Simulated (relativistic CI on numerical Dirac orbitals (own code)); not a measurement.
How well does a small relativistic CI reproduce N3+?

Computed by Dirac-Coulomb-Breit CI, orbitals from a KLI potential per configuration, a model potential for QED, valence Slater integrals scaled by 0.85, P86 correlation energy added to each configuration (own radial code, finite nucleus).

Configurations in the expansion (outside the closed core 1s2): 2s2, 2s 2p, 2p2, 2p 3s, 2p 3p, 2s 3s, 2s 3p, 2s 3d, 2s 4s, 2s 4p, 2s 4d, 2s 4f, 3s2, 3s 3p, 3p2. Levels of other configurations are missing.

```csv
Configuration,Term (tabulated),J,Measured (cm⁻¹),Computed,Error,Purity (%)
2s2,1S,0,0.0,0,0,94
2s 2p,3P°,0,67209.2,67806,597,100
2s 2p,3P°,1,67272.3,67865,593,100
2s 2p,3P°,2,67416.3,68003,587,100
2s 2p,1P°,1,130693.9,130862,168,100
2p2,3P,0,175535.4,177280,1744,100
2p2,3P,1,175608.1,177350,1742,100
2p2,3P,2,175732.9,177468,1735,100
2p2,1D,2,188882.5,192763,3880,99
2p2,1S,0,235369.3,235102,-267,94
2s 3s,3S,1,377284.8,376091,-1194,98
2s 3s,1S,0,388854.6,386270,-2585,96
2s 3p,1P°,1,404522.4,405438,915,92
2s 3p,3P°,0,405971.6,405605,-367,99
2s 3p,3P°,1,405987.5,405623,-364,98
2s 3p,3P°,2,406022.8,405656,-367,99
2s 3d,3D,1,420045.8,419079,-967,99
2s 3d,3D,2,420049.6,419081,-968,99
2s 3d,1D,2,429159.6,428747,-413,98
2p 3s,3P°,0,465291.8,465887,595,99
2p 3s,3P°,1,465371.0,465965,594,99
2p 3s,3P°,2,465536.6,466130,593,99
2p 3s,1P°,1,473029.3,473604,574,88
2p 3p,1P,1,480884.2,482391,1507,100
2p 3p,3D,2,484594.9,485751,1156,99
2p 3p,3D,3,484746.2,485901,1155,99
2p 3p,3P,0,494253.1,493718,-535,99
2p 3p,3P,1,494309.2,493775,-534,100
2p 3p,3P,2,494402.0,493864,-538,100
2s 4s,1S,0,495057.7,494248,-810,79
2p 3p,3S †,1,498045.5,488318,-9727,73
2p 3p,1D,2,499705.9,500722,1016,99
2s 4p,3P°,2,503680.4,505702,2021,100
2s 4p,3P°,1,503691.9,505688,1996,100
2s 4p,3P°,0,503699.8,505682,1982,100
2s 4p,1P°,1,507027.9,509107,2079,94
2s 4d,1D,2,514647.7,514736,89,99
2p 3p,1S,0,515569.8,519469,3900,77
2s 4f,3F°,2,516552.6,516330,-223,100
2s 4f,3F°,3,516560.8,516330,-231,100
2s 4f,3F°,4,516572.0,516331,-241,100
2s 4f,1F° †,3,521862.8,516576,-5286,100
```

Measured levels from Moore, Selected Tables of Atomic Spectra, NSRDS-NBS 3, section 4; pairs were made by configuration, J and term (by the parent term or in order of energy where a name repeats, and in order of energy where the table uses no LS term). Purity is the weight of the leading LS term in the computed level. The table was read from a scan.

Mean error of the excited levels by configuration (cm⁻¹): 2s 2p 486; 2p2 1767; 2s 3s -1889; 2s 3p -46; 2s 3d -783; 2p 3s 589; 2p 3p -289 (891 without †); 2s 4s -810; 2s 4p 2020; 2s 4d 89; 2s 4f -1495 (-232 without †). Over the 41 excited levels shown the mean absolute error is 1386 cm⁻¹ and the largest 9727, and the median relative error of those above 1,000 cm⁻¹ is 0.23 %. Of these pairs 2 are doubtful; for the other 39 the mean difference is 1072 cm⁻¹ and the largest 3900. Up to 521863 cm⁻¹ the extract of the source used here holds 51 excited levels; those that are not shown can miss by more.

† marks a pair whose pairing or tabulated value may be wrong. The reasons (energies in cm⁻¹) are:
- 2p 3p 3S, J = 1 at 498045.5; 2s 4f 1F°, J = 3 at 521862.8: in each case the tabulated value was read from a scan.

The calculation behind this took 0.53 s on one thread (processor not recorded).
